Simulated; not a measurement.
Basis sets compared for Er(fmdH)3 (C₃H₉ErN₆). Total charge 0; quartet. Geometry r2SCAN-D4/def2-SVP. The program on 4 threads of Intel Xeon on a shared host; times are rough, and most runs start from earlier orbitals.

```tsv
atom	x (Å)	y (Å)	z (Å)
Er1	-0.004	0.035	0.005
N2	-2.168	0.022	-0.868
C3	-2.600	-0.785	0.091
N4	-1.735	-1.150	1.028
H5	-2.861	0.250	-1.572
H6	-3.650	-1.149	0.106
H7	-2.115	-1.767	1.737
N8	0.849	2.067	-0.762
C9	0.709	2.631	0.430
N10	0.190	1.895	1.402
H11	1.252	2.668	-1.472
H12	1.018	3.683	0.608
H13	0.109	2.366	2.296
N14	1.036	-1.459	-1.456
C15	1.891	-1.849	-0.520
N16	1.811	-1.272	0.671
H17	1.145	-1.926	-2.349
H18	2.648	-2.636	-0.727
H19	2.471	-1.625	1.356
```

In the def2 sets Er takes a core potential; there is no spin–orbit coupling. With an open 4f shell the SCF may have ended on a state above the lowest. No other spin state of charge 0 was run.

| level | functions | energy (Eh) | HOMO (eV) | LUMO (eV) | wall time |
| --- | --- | --- | --- | --- | --- |
| PBE-D4/def2-SVP | 251 | -1463.1864 | -4.67 | -3.80 | 1.8 min |
| PBE0-D4/def2-SVP | 251 | -1462.9606 | -5.95 | 0.10 | 4.3 min |

Task: Estimate the rows for PBE-D4/def2-TZVP (with forces), PBE0-D4/def2-TZVP (with forces).

Result: 
```tsv
level	functions	energy (Eh)	HOMO (eV)	LUMO (eV)	wall time
PBE-D4/def2-TZVP (with forces)	428	-1463.7206	-4.95	-4.09	6.4 min
PBE0-D4/def2-TZVP (with forces)	428	-1463.4865	-6.17	-0.11	19 min
```
